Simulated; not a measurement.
Md22+, 79 electrons, occupied as [Xe] 4f14 5d10 6s1. Calculated with a radial shooting solver on a logarithmic mesh with Libxc functionals: scalar-relativistic Kohn-Sham, exchange-only LDA, spin-polarised, spherical densities, finite nucleus; open shells are filled with parallel spins first (spin-orbit coupling, left out, can overturn this in heavy ions); Fermi nuclear charge, rms radius 5.89 fm (estimated from 0.836 A^(1/3) + 0.57 fm).

Radial electron density D(r) = 4 pi r^2 rho(r):

```
   r/bohr * D(r) (the largest magnitude, 204, reaches the edge; | marks zero)
 0.001308 |            *
 0.001499 |              *
 0.001717 |                 *
 0.001983 |                   *
 0.002272 |                      *
 0.002603 |                         *
 0.003006 |                            *
 0.003444 |                               *
 0.003946 |                                  *
 0.004521 |                                    *
 0.005221 |                                      *
 0.005981 |                                       *
 0.006853 |                                        *
 0.007851 |                                       *
 0.009067 |                                      *
  0.01039 |                                     *
   0.0119 |                                   *
  0.01363 |                                  *
  0.01575 |                                  *
  0.01804 |                                    *
  0.02067 |                                       *
  0.02387 |                                           *
  0.02735 |                                                *
  0.03133 |                                                    *
   0.0359 |                                                      *
  0.04146 |                                                     *
   0.0475 |                                                  *
  0.05441 |                                             *
  0.06234 |                                           *
    0.072 |                                            *
  0.08249 |                                                *
   0.0945 |                                                    *
   0.1091 |                                                    *
    0.125 |                                                *
   0.1433 |                                         *
   0.1641 |                                   *
   0.1895 |                                  *
   0.2172 |                                     *
   0.2488 |                                       *
    0.285 |                                     *
   0.3292 |                             *
   0.3771 |                     *
   0.4321 |               *
    0.495 |             *
   0.5717 |            *
    0.655 |          *
   0.7504 |       *
   0.8667 |    *
   0.9929 | *
    1.138 |*
    1.303 *
    1.505 *
    1.724 *
    1.976 *
    2.263 *
```

D(r) has 4 maxima, at r = 0.00702, 0.0368, 0.104, 0.253 bohr, and minima at 0.0148, 0.0649, 0.181 bohr, inside which lie 1.80, 10.68, 30.06 electrons.

Timing: the run behind this took 9.8 s on one thread (processor not recorded).
